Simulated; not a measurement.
Results of a calculation; reference values are marked as such.
The uranium ion U13+, 79 electrons, occupied as [Xe] 4f14 5d10 6s1 (the NIST ground configuration). Code: a radial shooting solver on a logarithmic mesh with Libxc functionals. Model: Dirac Kohn-Sham, BLYP, spin-unpolarised, spherical densities, point nucleus.

Unscreened Slater integrals over Kohn-Sham orbitals (hartree). Large and small components are both included. Empty in this configuration: 6p1/2.

| integral | value |
|---|---|
| F0(6s1/2,6s1/2) | 0.69451 |
| F0(6s1/2,5d5/2) | 0.79839 |
| G2(6s1/2,5d5/2) | 0.14955 |
| F0(6s1/2,5d3/2) | 0.80338 |
| G2(6s1/2,5d3/2) | 0.13687 |
| F0(6s1/2,5p3/2) | 0.81941 |
| G1(6s1/2,5p3/2) | 0.090262 |
| F0(6s1/2,6p1/2) | 0.67350 |
| G1(6s1/2,6p1/2) | 0.46710 |
| F0(5d5/2,5d5/2) | 1.0463 |
| F2(5d5/2,5d5/2) | 0.55835 |
| F4(5d5/2,5d5/2) | 0.38264 |
| F0(5d5/2,5d3/2) | 1.0602 |
| F2(5d5/2,5d3/2) | 0.56484 |
| G2(5d5/2,5d3/2) | 0.56316 |
| G4(5d5/2,5d3/2) | 0.38599 |
| F0(5d5/2,5p3/2) | 1.1054 |
| F2(5d5/2,5p3/2) | 0.58487 |
| G1(5d5/2,5p3/2) | 0.73587 |
| G3(5d5/2,5p3/2) | 0.46638 |
| F0(5d5/2,6p1/2) | 0.76344 |
| G3(5d5/2,6p1/2) | 0.11029 |
| F0(5d3/2,5d3/2) | 1.0750 |
| F2(5d3/2,5d3/2) | 0.57283 |
| F0(5d3/2,5p3/2) | 1.1227 |
| F2(5d3/2,5p3/2) | 0.59732 |
| G1(5d3/2,5p3/2) | 0.75741 |
| G3(5d3/2,5p3/2) | 0.48047 |
| F0(5d3/2,6p1/2) | 0.76786 |
| G1(5d3/2,6p1/2) | 0.10894 |
| F0(5p3/2,5p3/2) | 1.1791 |
| F2(5p3/2,5p3/2) | 0.63729 |
| F0(5p3/2,6p1/2) | 0.78204 |
| G2(5p3/2,6p1/2) | 0.075326 |
| F0(6p1/2,6p1/2) | 0.65498 |

Timing: the calculation behind this took 0.24 s (wall time) on one thread (processor not recorded).
